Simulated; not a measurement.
Program: an electronic-structure code.

The input (input.yaml):

```yaml
crystal:
  lattice:
    - [8.1, 0.0, 0.0]
    - [0.0, 8.1, 0.0]
    - [0.0, 0.0, 8.1]
  atoms:
    - { symbol: Al, position: [0.4983141, 0.00167704, -0.00220878] }
    - { symbol: Al, position: [0.7504926, 0.25341323, -0.00328015] }
    - { symbol: Mg, position: [0.75053578, -0.01014925, 0.26013929] }
    - { symbol: Al, position: [0.00283256, 0.00146966, -0.00196808] }
    - { symbol: Al, position: [0.25038779, 0.25137847, -0.00107922] }
    - { symbol: Al, position: [0.49794886, 0.49850518, -0.00179395] }
    - { symbol: Al, position: [0.75063899, 0.74778327, -0.0034499] }
    - { symbol: Al, position: [0.25060753, 0.00264463, 0.24735035] }
    - { symbol: Al, position: [0.49822983, 0.25220512, 0.2483075] }
    - { symbol: Al, position: [0.75048447, 0.50624602, 0.25281773] }
    - { symbol: Al, position: [0.49459751, -0.00045913, 0.50392572] }
    - { symbol: Al, position: [0.75059076, 0.25350386, 0.50204411] }
    - { symbol: Al, position: [0.75044789, -0.00272646, 0.74409112] }
    - { symbol: Al, position: [0.00287194, 0.49878857, -0.00181449] }
    - { symbol: Al, position: [0.25058187, 0.74923517, -0.00340111] }
    - { symbol: Al, position: [0.00273214, 0.25232728, 0.24855646] }
    - { symbol: Al, position: [0.25050408, 0.49718007, 0.24868782] }
    - { symbol: Al, position: [0.49448195, 0.74629843, 0.25069265] }
    - { symbol: Al, position: [0.00658157, -0.00039927, 0.50396044] }
    - { symbol: Al, position: [0.25063845, 0.25377986, 0.50063948] }
    - { symbol: Al, position: [0.50200891, 0.50355985, 0.50084816] }
    - { symbol: Al, position: [0.25054887, 0.00153211, 0.75298907] }
    - { symbol: Al, position: [0.49796165, 0.25208542, 0.75137375] }
    - { symbol: Al, position: [0.75056599, 0.5028588, 0.74718619] }
    - { symbol: Al, position: [0.00663087, 0.74641653, 0.25068703] }
    - { symbol: Al, position: [-0.00074948, 0.50354621, 0.50104359] }
    - { symbol: Al, position: [0.25049604, 0.74802539, 0.50235866] }
    - { symbol: Al, position: [0.0031092, 0.25190413, 0.75163306] }
    - { symbol: Al, position: [0.25040475, 0.49891602, 0.75122499] }
    - { symbol: Al, position: [0.50177531, 0.74911369, 0.7466561] }
    - { symbol: Al, position: [-0.000792, 0.74937691, 0.74686303] }
basis:
  ecutwfc: 420.0
kpoints:
  mp_grid: { grid: [3, 3, 3] }
hamiltonian:
  xc: pbe
  pseudopotentials: { kind: paw, paw: { folder: soft_1 } }
scf:
  occupations: { method: gaussian, width: 0.05 }
  lower_state_search: "off"
  max_iter: 89
neb:
  images: 3
  f_tol: 0.05
  max_iterations: 8
  order_check: false
  final_atoms:
    - { symbol: Al, position: [0.50125258, 0.00120165, 0.00309969] }
    - { symbol: Al, position: [0.75, 0.24723487, 0.00276513] }
    - { symbol: Mg, position: [0.75, -0.24182056, 0.49182056] }
    - { symbol: Al, position: [-0.00125258, 0.00120165, 0.00309969] }
    - { symbol: Al, position: [0.25, 0.2513335, -0.0013335] }
    - { symbol: Al, position: [0.49728425, 0.4983345, -0.00167137] }
    - { symbol: Al, position: [0.75, 0.75299732, 0.00426676] }
    - { symbol: Al, position: [0.25, 0.00211502, 0.24788498] }
    - { symbol: Al, position: [0.50125258, 0.24690031, 0.24879835] }
    - { symbol: Al, position: [0.75, 0.49709602, 0.24715889] }
    - { symbol: Al, position: [0.49525918, 0.00403767, 0.4987519] }
    - { symbol: Al, position: [0.75, 0.24573324, 0.49700268] }
    - { symbol: Al, position: [0.75, 0.00284111, 0.75290398] }
    - { symbol: Al, position: [0.00271575, 0.4983345, -0.00167137] }
    - { symbol: Al, position: [0.25, 0.74873512, -0.00243735] }
    - { symbol: Al, position: [-0.00125258, 0.24690031, 0.24879835] }
    - { symbol: Al, position: [0.25, 0.49716829, 0.24912116] }
    - { symbol: Al, position: [0.49525918, 0.7512481, 0.24596233] }
    - { symbol: Al, position: [0.00474082, 0.00403767, 0.4987519] }
    - { symbol: Al, position: [0.25, 0.25243735, 0.50126488] }
    - { symbol: Al, position: [0.49680887, 0.49786193, 0.50132324] }
    - { symbol: Al, position: [0.25, 0.00087884, 0.75283171] }
    - { symbol: Al, position: [0.49728425, 0.25167137, 0.7516655] }
    - { symbol: Al, position: [0.75, 0.49647346, 0.75352654] }
    - { symbol: Al, position: [0.00474082, 0.7512481, 0.24596233] }
    - { symbol: Al, position: [0.00319113, 0.49786193, 0.50132324] }
    - { symbol: Al, position: [0.25, 0.74797942, 0.50202058] }
    - { symbol: Al, position: [0.00271575, 0.25167137, 0.7516655] }
    - { symbol: Al, position: [0.25, 0.49893238, 0.75106762] }
    - { symbol: Al, position: [0.49680887, 0.74867676, 0.75213807] }
    - { symbol: Al, position: [0.00319113, 0.74867676, 0.75213807] }
  n_images: 5
```

Command:

```bash
$ dft run input.yaml --threads 4 --pin off --max-ram 10240MiB --backend cpu --events-out ev --progress --plain --runs-dir out
```

Problem. What does the program answer?

Solution. The input was rejected before any iteration.

```
Error: YAML parse error: error: line 86 column 3: unknown field `n_images`, expected one of images, spring, climbing, order_check, relax_end_points, f_tol, exx_force_gate, max_iterations, max_displacement, density_extrapolation, optimiser, initial_path, freeze_fraction, magnetization_jump, magnetization_bend, levels_near_fermi, parallel_images, constraints, final_atoms
  --> <input>:86:3
   |
84 |     - { symbol: Al, position: [0.49680887, 0.74867676, 0.75213807] …
85 |     - { symbol: Al, position: [0.00319113, 0.74867676, 0.75213807] …
86 |   n_images: 5
   |   ^ unknown field `n_images`, expected one of images, spring, climbing, order_check, relax_end_points, f_tol, exx_force_gate, max_iterations, max_displacement, density_extrapolation, optimiser, initial_path, freeze_fraction, magnetization_jump, magnetization_bend, levels_near_fermi, parallel_images, constraints, final_atoms
87 | checkpoint: { write: ck, compress: false, write_wavefunctions: fals…
```

The PBE path search behind this (31 atoms in its input) lasted 0.02 s of wall time on 4 threads of Arm Neoverse V2. The host was shared, so the time is rough. The program was a development build.
